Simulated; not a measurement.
PBE against B3LYP (VWN5) for C2H7Si (SMILES [CH2][SiH2]C), multiplicity 2. Each level is taken at its own relaxed geometries (where no basis is named, def2-TZVP; DFT functionals carry a dispersion term only where D3 is named).

The structure compared is the lowest at B3LYP (VWN5) among those that both levels reach and that pass the checks made (modes over 15 cm⁻¹, clear bonding, no singlet with degenerate open orbitals and, where defined, T1 under 0.022 for singlets or 0.03 for open shells and <S²> within 0.1 of the pure value). Its geometry at B3LYP (VWN5):

```xyz
10

C      1.6731     0.3868     0.1700
Si     0.1896    -0.6023    -0.3117
C     -1.4062     0.2609     0.1747
H      2.6548    -0.0553     0.3049
H      1.6465     1.4637     0.3027
H      0.1887    -0.8292    -1.7857
H      0.2709    -1.9438     0.3249
H     -1.4655     0.4004     1.2562
H     -2.2736    -0.3246    -0.1385
H     -1.4783     1.2435    -0.2975
```
Charge 0, spin multiplicity 2.

```tsv
quantity	PBE	B3LYP (VWN5)	PBE − B3LYP (VWN5)
[CH2]C[SiH3] (Cs) above [CH2][SiH2]C (C1) (kcal/mol)	9.1	10.0	-0.8
CC[SiH2] (C1) above [CH2][SiH2]C (C1) (kcal/mol)	-1.4	2.1	-3.4
mean C–H bond (Å)	1.097	1.089	+0.008
mean C–Si bond (Å)	1.866	1.863	+0.003
mean Si–H bond (Å)	1.503	1.489	+0.014
highest mode (cm⁻¹)	3150	3204	-54
harmonic zero-point energy (kcal/mol)	46.37	47.65	-1.28
```

Rows whose sign PBE reverses: CC[SiH2] (C1) above [CH2][SiH2]C (C1).

Energy differences are electronic, without zero-point terms. The ab initio and DFT runs are unrestricted. Only some starts were tried; other isomers or loose complexes may lie lower. Modes are matched by rank, not by symmetry. 

B3LYP (VWN5) is itself an approximate functional, so these are differences between two approximations. Differences are taken before rounding.
Like structures have the same bonds, angles within 12° and torsions within 30°; open shells and d-metal species must also agree within 0.045 Å and 12 % in the top mode, and such a diatomic may not be both longer by over 0.015 Å and stiffer by over 3 % at one level, to screen out the grossest mismatches of electronic state.
Bonds are judged by distance (1.2 times the sum of covalent radii, 1.32 for bridging hydrogen, 1.5 where pieces are held stiffly; atoms across a flat four-ring of two O, N, S or halogen bridges, and doubly bridged s-block atoms, are not joined).
